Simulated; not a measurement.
Problem. The seaborgium ion Sg4+, configuration [Hg] 5f14 6p5.75 6d2 7s0.25 (fractional occupations, a model configuration). All-electron calculation, Dirac Kohn-Sham, PBE, spin-unpolarised, spherical densities, finite nucleus; open shells are shared between the two j in proportion to 2j + 1; Fermi nuclear charge, rms radius 5.97 fm (estimated from 0.836 A^(1/3) + 0.57 fm). Program: a radial shooting solver on a logarithmic mesh with Libxc functionals. Some entries of the table are withheld. Estimate them.

| orbital | occ. | eigenvalue (eV) | r(max) (bohr) |
|---|---|---|---|
| 1s1/2 | 2 | (1) | 0.006081 |
| 2s1/2 | 2 | -32713.78 | 0.03845 |
| 2p1/2 | 2 | -31783.00 | 0.02596 |
| 2p3/2 | 4 | -23812.24 | 0.03692 |
| 3s1/2 | 2 | -8650.440 | 0.1098 |
| 3p1/2 | 2 | (2) | 0.1004 |
| 3p3/2 | 4 | (3) | 0.1218 |
| 3d3/2 | 4 | -5604.140 | 0.09254 |
| 3d5/2 | 6 | -5257.277 | 0.09793 |
| 4s1/2 | 2 | -2415.846 | (4) |
| 4p1/2 | 2 | -2202.687 | 0.2377 |
| 4p3/2 | 4 | -1672.922 | 0.2774 |
| 4d3/2 | 4 | -1339.187 | 0.2636 |
| 4d5/2 | 6 | -1248.881 | 0.2741 |
| 4f5/2 | 6 | -809.5111 | 0.2262 |
| 4f7/2 | 8 | -783.5990 | 0.2307 |
| 5s1/2 | 2 | -616.9906 | 0.4890 |
| 5p1/2 | 2 | -525.1758 | 0.4958 |
| 5p3/2 | 4 | -380.8280 | 0.5726 |
| 5d3/2 | 4 | -246.8214 | 0.5984 |
| 5d5/2 | 6 | -225.8417 | 0.6214 |
| 6s1/2 | 2 | -131.6524 | 1.000 |
| 6p1/2 | 1.91667 | -101.6553 | 1.065 |
| 6p3/2 | 3.83333 | -75.7159 | 1.267 |
| 5f5/2 | 6 | -73.3111 | 0.6973 |
| 5f7/2 | 8 | -69.5797 | 0.7118 |
| 6d3/2 | 0.8 | -42.1134 | 1.569 |
| 6d5/2 | 1.2 | -39.9405 | 1.647 |
| 7s1/2 | 0.25 | -39.8018 | 2.253 |

Solution. 
(1) 1s1/2 eigenvalue (eV): -165158.8
(2) 3p1/2 eigenvalue (eV): -8205.027
(3) 3p3/2 eigenvalue (eV): -6302.374
(4) 4s1/2 r(max) (bohr): 0.2432

Time and hardware: the run behind this took 0.28 s (wall time) on one thread (processor not recorded).
